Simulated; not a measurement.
Values are calculated unless marked as measured or tabulated.
All-electron atom: S+ in [Ne] 3s2 3p(up 1.5, down 1.5) (fractional occupations, a model configuration). Code: a radial shooting solver on a logarithmic mesh with Libxc functionals. Model: non-relativistic Kohn-Sham, PBE, spin-polarised, spherical densities, point nucleus.

Unscreened Slater integrals over Kohn-Sham orbitals (hartree). They are taken over the spin-up orbitals.

\begin{tabular}{lr}
integral & value \\ \hline
F0(3p,3p) & 0.47740 \\
F2(3p,3p) & 0.24045 \\
F0(3p,3s) & 0.50968 \\
G1(3p,3s) & 0.33638 \\
F0(3p,2p) & 0.65249 \\
F2(3p,2p) & 0.10626 \\
G0(3p,2p) & 0.042223 \\
G2(3p,2p) & 0.041892 \\
F0(3p,2s) & 0.64542 \\
G1(3p,2s) & 0.032422 \\
F0(3s,3s) & 0.54931 \\
F0(3s,2p) & 0.73129 \\
G1(3s,2p) & 0.053067 \\
F0(3s,2s) & 0.72500 \\
G0(3s,2s) & 0.042434 \\
F0(2p,2p) & 2.0727 \\
F2(2p,2p) & 0.95918 \\
F0(2p,2s) & 1.9596 \\
G1(2p,2s) & 1.1607 \\
F0(2s,2s) & 1.8850 \\
\end{tabular}

Derived for the open shells (J is the average intra-shell exchange parameter used in DFT+U). 3p: J = F2/5 = 0.04809 hartree.

The run behind this took 0.14 s (wall time) on one thread (processor not recorded).
